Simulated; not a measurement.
All-electron atom: Si in [Ne] 3s2 3p2.

All-electron calculation, scalar-relativistic Kohn-Sham, PBEsol, spin-polarised, spherical densities, point nucleus; open shells are filled with parallel spins first. Program: a radial shooting solver on a logarithmic mesh with Libxc functionals.

Energy parts (eV):
part                      energy
total                  -7873.001
kinetic                 7890.820
electron-nucleus      -18812.826
Hartree                 3596.764
exchange-correlation    -547.758

Orbitals (lengths in bohr, moments of r in powers of bohr; r(90%) holds 90 % of the orbital's charge):
[
 {"orbital": "1s up", "occ.": "1", "eigenvalue (eV)": "-1782.126", "<r^2>": "0.01672", "r(90%)": "0.199", "<r^4>": "0.0007243", "<r>": "0.1114"},
 {"orbital": "1s down", "occ.": "1", "eigenvalue (eV)": "-1781.976", "<r^2>": "0.01672", "r(90%)": "0.199", "<r^4>": "0.0007241", "<r>": "0.1114"},
 {"orbital": "2s up", "occ.": "1", "eigenvalue (eV)": "-138.9457", "<r^2>": "0.3871", "r(90%)": "0.897", "<r^4>": "0.2783", "<r>": "0.5689"},
 {"orbital": "2s down", "occ.": "1", "eigenvalue (eV)": "-138.7835", "<r^2>": "0.3867", "r(90%)": "0.896", "<r^4>": "0.2771", "<r>": "0.5688"},
 {"orbital": "2p up", "occ.": "3", "eigenvalue (eV)": "-95.2700", "<r^2>": "0.3660", "r(90%)": "0.905", "<r^4>": "0.3006", "<r>": "0.5382"},
 {"orbital": "2p down", "occ.": "3", "eigenvalue (eV)": "-95.0507", "<r^2>": "0.3652", "r(90%)": "0.904", "<r^4>": "0.2979", "<r>": "0.5379"},
 {"orbital": "3s up", "occ.": "1", "eigenvalue (eV)": "-11.3265", "<r^2>": "5.446", "r(90%)": "3.30", "<r^4>": "50.53", "<r>": "2.164"},
 {"orbital": "3s down", "occ.": "1", "eigenvalue (eV)": "-9.6558", "<r^2>": "5.488", "r(90%)": "3.32", "<r^4>": "52.66", "<r>": "2.166"},
 {"orbital": "3p up", "occ.": "2", "eigenvalue (eV)": "-4.5864", "<r^2>": "8.996", "r(90%)": "4.32", "<r^4>": "154.0", "<r>": "2.743"},
 {"orbital": "3p down", "occ.": "0", "eigenvalue (eV)": "-2.9778", "<r^2>": "9.972", "r(90%)": "4.61", "<r^4>": "202.9", "<r>": "2.863"}
]

The highest occupied level is 3p up at -4.586 eV. The density falls to 0.001 e/bohr^3 at r = 4.41 bohr.

Run time: the calculation behind this took 0.14 s (wall time) on one thread (processor not recorded).
